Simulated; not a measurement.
The numbers below are computed, except where a source is named.
Species: Fr LIII. Configuration: [Ar] 3d10 4s2 4p3 4d2 (not the ground configuration). Level of theory: Dirac Kohn-Sham, LDA (Slater exchange, Perdew-Zunger correlation), spin-unpolarised, spherical densities, finite nucleus; open shells are shared between the two j in proportion to 2j + 1; Fermi nuclear charge, rms radius 5.6951 fm (a radial shooting solver on a logarithmic mesh with Libxc functionals).

Unscreened Slater integrals over Kohn-Sham orbitals (hartree). Large and small components are both included.

| integral | value |
|---|---|
| F0(4d5/2,4d5/2) | 2.7489 |
| F2(4d5/2,4d5/2) | 1.3921 |
| F4(4d5/2,4d5/2) | 0.95012 |
| F0(4d5/2,4d3/2) | 2.7763 |
| F2(4d5/2,4d3/2) | 1.4025 |
| G2(4d5/2,4d3/2) | 1.3913 |
| G4(4d5/2,4d3/2) | 0.95010 |
| F0(4d5/2,4p3/2) | 2.7102 |
| F2(4d5/2,4p3/2) | 1.3734 |
| G1(4d5/2,4p3/2) | 1.6728 |
| G3(4d5/2,4p3/2) | 1.0813 |
| F0(4d5/2,4p1/2) | 2.8110 |
| G3(4d5/2,4p1/2) | 1.1367 |
| F0(4d3/2,4d3/2) | 2.8050 |
| F2(4d3/2,4d3/2) | 1.4154 |
| F0(4d3/2,4p3/2) | 2.7359 |
| F2(4d3/2,4p3/2) | 1.3796 |
| G1(4d3/2,4p3/2) | 1.6526 |
| G3(4d3/2,4p3/2) | 1.0722 |
| F0(4d3/2,4p1/2) | 2.8410 |
| G1(4d3/2,4p1/2) | 1.8108 |
| F0(4p3/2,4p3/2) | 2.6833 |
| F2(4p3/2,4p3/2) | 1.3836 |
| F0(4p3/2,4p1/2) | 2.7774 |
| G2(4p3/2,4p1/2) | 1.3720 |
| F0(4p1/2,4p1/2) | 2.8886 |

Run time: the run behind this needed 0.12 s (wall time) on one thread (processor not recorded).
